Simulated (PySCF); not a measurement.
Homolysis of single bonds, series allyl-X. Isolated molecules, 0 K electronic values unless said otherwise. One relaxed conformer stands for each flexible species; it need not be the lowest. Strings in code marks are SMILES.

The numbers are results of PBE0-D4/def2-TZVP in PySCF 2.14.0, not measurements. 

| species | highest occupied spin orbital (eV) |
|---|---|
| whole molecule (`C=CCOC` (C–C–C–O torsion -130°, C–C–O–C torsion -177°)) | – |
| whole molecule (`C=CCN`) | – |
| whole molecule (`C=CCC#N`) | – |
| radical fragment (`[CH2]S`) | -5.24 |
| whole molecule (`C=CCSC` (C–C–C–S torsion 113°, C–C–S–C torsion -66°)) | – |
| whole molecule (`BCC=C`) | – |
| radical fragment (`[SeH]`) | -6.98 |
| radical fragment (`[N+](#[C-])[CH2]`) | -7.05 |
